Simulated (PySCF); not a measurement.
## Calculated properties of cis-Ru(CN)2(CO)4, `N#[C][Ru]([C]#N)(<-[C-]#[O+])(<-[C-]#[O+])(<-[C-]#[O+])<-[C-]#[O+]`

Compound: cis-Ru(CN)2(CO)4, C₆N₂O₄Ru (singlet state).
Bonds: Ru1–C2, Ru1–C4, Ru1–C6, Ru1–C8, Ru1–C10, Ru1–C12, C2–N3, C4–O5, C6–N7, C8–O9, C10–O11, C12–O13.

From PBE0-D3(BJ)/def2-SVP geometry optimisation, gas phase, def2 core potentials past Kr (PySCF):

* Point group: C2v
* Rotational constants A, B, C: 0.661, 0.639, 0.627 GHz

From CAM-B3LYP/def2-SVPD ground state and vertical TDDFT (core frozen in the response) (PySCF):

- Dipole moment: 8.27 D
- HOMO energy: -10.11 eV
- LUMO energy: -1.51 eV
- HOMO–LUMO gap: 8.60 eV
- Lowest singlet excitation: 5.43 eV (228 nm, f = 0.008)
- Strongest line among the 10 lowest singlet transitions: S8 at 5.98 eV (207 nm, f = 0.043)
- Lowest triplet excitation (Tamm–Dancoff): 5.28 eV
- Static isotropic polarisability: 118.0 au

PBE0/pcSseg-1 (def2-TZVP on Ru) ground state and GIAO shieldings (PySCF):

* Lowest Mulliken atomic charge: -1.08 e on Ru1
* Highest Mulliken atomic charge: +0.51 e on C10/C12
* 13C chemical shifts (computed TMS as zero) by class: 204.7 (C4/C8), 204.6 (C10/C12), 117.4 (C2/C6) ppm
* Mayer bond orders between heavy atoms: Ru1–C2 0.83, Ru1–C4 0.94, Ru1–C6 0.83, Ru1–C8 0.94, Ru1–C10 0.91, Ru1–C12 0.91, C2–N3 2.93, C4–O5 2.34, C6–N7 2.93, C8–O9 2.34, C10–O11 2.37, C12–O13 2.37

Monoisotopic mass from the formula: 265.8902 u.

No computed singlet falls in the visible range (750 to 380 nm, 1.65 to 3.26 eV); S1 lies 2.17 eV above its blue end. The vertical singlet–triplet gap S1 − T1 is 0.15 eV (TDDFT singlet less Tamm–Dancoff triplet). The principal polarisabilities are 112.7, 117.4 and 124.0 au; their mean is the isotropic value. The largest Löwdin shares of the HOMO are 0.29 on Ru1, 0.19 on N3 and 0.19 on N7. The rotational constants make it an asymmetric top with κ = (2B − A − C)/(A − C) = -0.3, nearer the prolate limit (−1).

Atoms past krypton carry effective core potentials; spin–orbit coupling is left out. Atoms bound to Ru lack the heavy atom's spin–orbit term in their shielding, so their NMR values are less reliable.

Wall-clock times with 13 atoms in the input: PBE0/pcSseg-1 Ru:def2-TZVP NMR shielding, 2.5 min; TDDFT CAM-B3LYP/def2-SVPD, 5.7 min; PBE0-D3(BJ)/def2-SVP geometry optimisation, 7.5 min. They ran on one thread of Arm Neoverse N1. This isn't a like-for-like benchmark. The hosts were shared, so the times are rough.
